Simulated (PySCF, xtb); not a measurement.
Ru(Cp)2 (C₁₀H₁₀Ru), SMILES [Ru+2].c1[cH-]ccc1.[cH-]1cccc1 (of its parts, which are bonded in the computed structure), neutral, multiplicity 1.

GFN2-xTB run with xtb 6.7.1 at its own geometry gives an orbital gap of 2.08 eV and a dipole moment of 0.00 D.

Coordinates come from a B3LYP-D3(BJ)/def2-SVP optimisation. The multiplicity is an assumed one; other spin states were not compared. The isomer is the one that the SMILES or the coordinates give; other isomers of the formula were not compared. The def2 effective core potentials stand for the cores of Ru; spin–orbit coupling is left out.

### Question
What does PBE0/def2-SVP (PySCF) give? (Estimate from the structure and the level; the computed values follow.)

### Answer
gap 6.25 eV (levels -5.87 and 0.38 eV), dipole 0.00 D.
